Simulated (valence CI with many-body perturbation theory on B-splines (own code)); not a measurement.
Level structure of Db XXXIII

Level of theory: relativistic CI+MBPT: five valence electrons over a frozen Dirac-Fock core [Xe] 4f14, a basis of 7 s, 7 p, 8 d, 6 f, 4 g, 1 h functions for each j, with the one-electron correlation potential Σ1 (screened to all orders), the two-electron term Σ2, the three-electron term Σ3, Breit, model QED; selected single and double excitations, second order for the rest, scaled by the run's own slope (own B-spline code, finite nucleus).

No measured spectrum was set against this ion. As an estimate, large intervals hold to a few tenths of a per cent, small ones and those within an open d or f shell to about a per cent. Excitations out of the core, of the other parity, are not computed and may begin above about 111 eV (a cautious bound); beyond it only levels of the ground parity were kept, without lifetimes.

Levels 1 to 38 of 38, with energies above the lowest level, (5d3/2^4 5d5/2) J=5/2. "Leading %" is the weight of the configuration and term that name the level; weights of strongly mixed levels are sums over their largest components and can fall short. In the jj column 3d3/2^4 stands for four electrons in 3d with j = 3/2. Lifetimes count E1, E2, E3, M1 and M2 decay at the calculated energies, and are blank where another channel may lead or the interval is too uncertain; long ones can be off by a factor of two.

| No. | Configuration | Term | J | E (cm⁻¹) | Leading % | Lifetime | g | Leading jj |
| --- | --- | --- | --- | --- | --- | --- | --- | --- |
| 1 | 5d5 | 2D | 5/2 | 0 | 26 |  | 1.261 | 5d3/2^4 5d5/2 (98 %) |
| 2 | 5d5 | 6S | 5/2 | 177030 | 33 | 5.72 μs | 1.338 | 5d3/2^3 5d5/2^2 (96 %) |
| 3 | 5d5 | 4G | 7/2 | 203780 | 30 | 12.0 μs | 1.175 | 5d3/2^3 5d5/2^2 (99 %) |
| 4 | 5d5 | 4D | 3/2 | 207280 | 39 | 5.71 μs | 1.141 | 5d3/2^3 5d5/2^2 (99 %) |
| 5 | 5d5 | 2H | 11/2 | 210590 | 45 |  | 1.102 | 5d3/2^3 5d5/2^2 (99 %) |
| 6 | 5d5 | 2G | 9/2 | 220420 | 34 | 4.03 ms | 1.137 | 5d3/2^3 5d5/2^2 (98 %) |
| 7 | 5d5 | 2D | 5/2 | 228040 | 37 | 237 μs | 1.128 | 5d3/2^3 5d5/2^2 (97 %) |
| 8 | 5d5 | 4P | 1/2 | 236370 | 36 | 961 μs | 1.745 | 5d3/2^3 5d5/2^2 (95 %) |
| 9 | 5d5 | 2F | 7/2 | 237650 | 40 | 310 μs | 1.065 | 5d3/2^3 5d5/2^2 (98 %) |
| 10 | 5d5 | 2D | 3/2 | 277440 | 64 | 64.7 μs | 0.804 | 5d3/2^3 5d5/2^2 (95 %) |
| 11 | 5d5 | 6S | 5/2 | 378440 | 37 | 2.86 μs | 1.336 | 5d3/2^2 5d5/2^3 (96 %) |
| 12 | 5d5 | 4D | 7/2 | 399070 | 52 | 4.99 μs | 1.215 | 5d3/2^2 5d5/2^3 (99 %) |
| 13 | 5d5 | 4G | 11/2 | 403580 | 50 | 7.42 μs | 1.098 | 5d3/2^2 5d5/2^3 (99 %) |
| 14 | 5d5 | 4G | 9/2 | 406390 | 64 | 7.44 μs | 1.148 | 5d3/2^2 5d5/2^3 (98 %) |
| 15 | 5d5 | 4D | 1/2 | 413650 | 78 | 3.99 μs | 0.440 | 5d3/2^2 5d5/2^3 (98 %) |
| 16 | 5d5 | 2I | 13/2 | 418150 | 100 | 36.6 μs | 1.074 | 5d3/2^2 5d5/2^3 (100 %) |
| 17 | 5d5 | 4P | 3/2 | 419570 | 53 | 2.97 μs | 1.167 | 5d3/2^2 5d5/2^3 (98 %) |
| 18 | 5d5 | 2F | 5/2 | 421120 | 42 | 5.28 μs | 1.020 | 5d3/2^2 5d5/2^3 (98 %) |
| 19 | 5d5 | 2H | 9/2 | 436260 | 52 | 4.58 μs | 1.110 | 5d3/2^2 5d5/2^3 (99 %) |
| 20 | 5d5 | 2G | 7/2 | 440070 | 61 | 14.7 μs | 0.989 | 5d3/2^2 5d5/2^3 (99 %) |
| 21 | 5d5 | 4F | 5/2 | 442610 | 65 | 4.31 μs | 1.056 | 5d3/2^2 5d5/2^3 (99 %) |
| 22 | 5d5 | 2D | 3/2 | 443370 | 82 | 10.9 μs | 0.869 | 5d3/2^2 5d5/2^3 (95 %) |
| 23 | 5d5 | 4P | 1/2 | 456910 | 48 | 5.97 μs | 1.751 | 5d3/2^2 5d5/2^3 (92 %) |
| 24 | 5d5 | 2G | 7/2 | 459790 | 48 | 8.53 μs | 1.035 | 5d3/2^2 5d5/2^3 (98 %) |
| 25 | 5d5 | 2G | 9/2 | 478610 | 80 | 15.6 μs | 1.106 | 5d3/2^2 5d5/2^3 (98 %) |
| 26 | 5d5 | 2P | 3/2 | 507990 | 74 | 14.5 μs | 1.186 | 5d3/2^2 5d5/2^3 (98 %) |
| 27 | 5d5 | 2D | 5/2 | 519040 | 81 | 8.84 μs | 1.184 | 5d3/2^2 5d5/2^3 (97 %) |
| 28 | 5d5 | 4P | 5/2 | 605950 | 34 | 1.89 μs | 1.256 | 5d3/2 5d5/2^4 (97 %) |
| 29 | 5d5 | 2F | 7/2 | 627530 | 28 | 2.75 μs | 1.188 | 5d3/2 5d5/2^4 (99 %) |
| 30 | 5d5 | 4D | 3/2 | 632580 | 32 | 2.22 μs | 1.020 | 5d3/2 5d5/2^4 (99 %) |
| 31 | 5d5 | 2H | 11/2 | 634630 | 54 | 3.52 μs | 1.078 | 5d3/2 5d5/2^4 (99 %) |
| 32 | 5d5 | 2G | 9/2 | 647040 | 50 | 3.85 μs | 1.121 | 5d3/2 5d5/2^4 (98 %) |
| 33 | 5d5 | 2D | 5/2 | 656610 | 57 | 3.49 μs | 1.114 | 5d3/2 5d5/2^4 (97 %) |
| 34 | 5d5 | 2G | 7/2 | 663430 | 49 | 3.82 μs | 1.024 | 5d3/2 5d5/2^4 (98 %) |
| 35 | 5d5 | 2P | 1/2 | 675650 | 42 | 3.76 μs | 1.388 | 5d3/2 5d5/2^4 (95 %) |
| 36 | 5d5 | 2D | 3/2 | 713940 | 74 | 3.00 μs | 0.857 | 5d3/2 5d5/2^4 (97 %) |
| 37 | 5d5 | 2D | 5/2 | 852100 | 36 | 1.64 μs | 1.164 | 5d5/2^5 (98 %) |
| 38 | 5d4 6s | 4P | 1/2 | 1703200 | 43 |  | 2.138 | 5d3/2^4 6s (98 %) |

The ionisation energy to 5d4 3P_0 of the next ion comes out as 1023.5 eV (NIST: 1022 ± 4 eV (theoretical)). All 38 levels together are meant to be complete up to 898060 cm⁻¹.

Cost: the run behind this took 11 min of wall time on one thread of Intel Xeon at 2.3 GHz. The host was shared with other jobs.
